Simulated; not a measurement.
Gas-phase reaction R1 + R2 + R3 → P1, each structure at its B3LYP-D3(BJ)/def2-SVP stationary point, reached from a drawn start (curvature not checked).
R1: BH5O6Si (SMILES OB(O)O[Si](O)(O)O), charge 0, multiplicity 1.
P1, BFH8O7Si (SMILES F.O.OB(O)O[Si](O)(O)O) (charge 0, multiplicity 1):
```xyz
18

O     -1.81939     0.41713     1.41733
Si    -0.47817     0.93757     0.62963
O     -0.74098     1.75396    -0.75316
O      0.46846     1.87687     1.61776
O      0.43404    -0.45909     0.34042
B      1.80853    -0.67749     0.45622
O      2.27359    -1.82354    -0.10642
O      2.62488     0.19619     1.09089
H     -2.16199    -0.43637     1.11160
H     -1.22468     1.22878    -1.43875
H      0.38445     2.83124     1.49813
H      3.22383    -1.92729     0.02724
H      2.13279     0.95181     1.46246
F     -1.50365    -1.89966    -0.26014
H     -0.62496    -1.54510    -0.04583
O     -1.80489    -0.13280    -2.35351
H     -1.11254    -0.41408    -2.96817
H     -1.87931    -0.87784    -1.72590
```
R2, HF (SMILES F) (charge 0, multiplicity 1, Z-matrix in Å and degrees):
```
F
H 1 0.9248
```
R3, H2O (SMILES O) (charge 0, multiplicity 1):
```tsv
atom	x (Å)	y (Å)	z (Å)
O	0.0000	0.0000	0.4007
H	0.0000	0.7570	-0.2004
H	0.0000	-0.7570	-0.2004
```

P less R. No zero-point or thermal terms. One arrangement of each flexible species, with no search for the lowest. P1 is a hydrogen-bonded complex of the three reactants, and no counterpoise correction was made: basis-set superposition makes the binding too strong, most of all for CCSD(T) in the small double-zeta basis.

Correlated levels freeze the cores.

The values were computed with an electronic-structure code (Gaussian orbitals). No computed number here is a measurement.

Total energies in hartree:

```
structure  PBE/def2-TZVPP  B3LYP/def2-TZVPP  CCSD(T)/cc-pV(D+d)Z
---------  --------------  ----------------  -------------------
R1            -768.650092       -769.343140          -767.472769
P1            -945.456190       -946.328594          -943.985209
R2            -100.393476       -100.492722          -100.228130
R3             -76.380213        -76.466550           -76.241267
```

Task: Work out the reaction energy at each level in kcal/mol (1 hartree = 627.50947 kcal/mol), and say how far PBE/def2-TZVPP lies from CCSD(T)/cc-pV(D+d)Z.

Result: 
- PBE/def2-TZVPP: (-945.456190) − (-768.650092) − (-100.393476) − (-76.380213) = -0.032409 hartree = -20.34 kcal/mol
- B3LYP/def2-TZVPP: (-946.328594) − (-769.343140) − (-100.492722) − (-76.466550) = -0.026182 hartree = -16.43 kcal/mol
- CCSD(T)/cc-pV(D+d)Z: (-943.985209) − (-767.472769) − (-100.228130) − (-76.241267) = -0.043043 hartree = -27.01 kcal/mol
PBE/def2-TZVPP less CCSD(T)/cc-pV(D+d)Z: 6.67 kcal/mol. CCSD(T)/cc-pV(D+d)Z is the level counted from, and no exact or measured value. Its basis-set superposition error can be as large as this difference, which therefore doesn't show whether PBE itself underbinds.

The program is a code for electronic structure.
